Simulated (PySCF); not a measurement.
## Molecular orbitals of AtF⁻

PBEsol at R = 2.437 Å; At def2-SVPD with ECP60, F def2-SVPD; scalar-relativistic core potentials (PySCF 2.14). State: ²Σ⁺ (doublet), unpaired electrons σ ↑. Only the outer orbitals are listed, counted within each symmetry, core potentials removing the inner ones.

```csv
spin,orbital,occ.,ε (eV),on At (%),main shells (%)
α,5σ,1,-20.01,1,99 F s
α,6σ,1,-13.51,99,98 At s
α,7σ,1,-3.65,27,"72 F p, 26 At p"
α,3π,1,-2.16,17,"83 F p, 17 At p"
α,3π,1,-2.16,17,"83 F p, 17 At p"
α,4π,1,-0.84,84,"83 At p, 16 F p"
α,4π,1,-0.84,84,"83 At p, 16 F p"
α,8σ,1,-0.04,77,"72 At p, 24 F p"
α,9σ,0,3.88,107,"68 At s, 38 At p"
α,5π,0,4.28,102,102 At p
α,5π,0,4.28,102,102 At p
β,5σ,1,-19.47,1,99 F s
β,6σ,1,-13.17,98,98 At s
β,7σ,1,-2.82,31,"69 F p, 30 At p"
β,3π,1,-1.91,18,"82 F p, 18 At p"
β,3π,1,-1.91,18,"82 F p, 18 At p"
β,4π,1,-0.62,82,"82 At p, 18 F p"
β,4π,1,-0.62,82,"82 At p, 18 F p"
β,8σ,0,0.85,76,"73 At p, 27 F p"
β,9σ,0,4.13,107,"82 At s, 25 At p"
β,5π,0,4.33,102,102 At p
```

**Question.** Which are the highest filled and the lowest empty level, where do they sit, and how wide is the gap?

**Answer.** Highest filled α 8σ at -0.04 eV (in %: 72 At p, 24 F p); lowest empty β 8σ at 0.85 eV (in %: 73 At p, 27 F p); the gap at PBEsol is 0.89 eV. An empty level above zero is unbound, and its energy depends on the basis.

```json
{"bond order (Mayer)": "0.39", "⟨S²⟩": "0.751", "charge on At (Mulliken, basis-dependent)": "-0.34", "charge on At (Löwdin, basis-dependent)": "-0.18", "dipole moment (positive dipole points towards F; it is taken about the centre of mass and depends on that origin)": "-3.90 D"}
```

Shares are Mulliken populations and can fall outside 0 to 100 %.

Spin–orbit coupling is left out, which matters for elements this heavy, above all for dissociation energies. The state is the lowest determinant that a PBE0 search found; another state may lie lower at other levels.
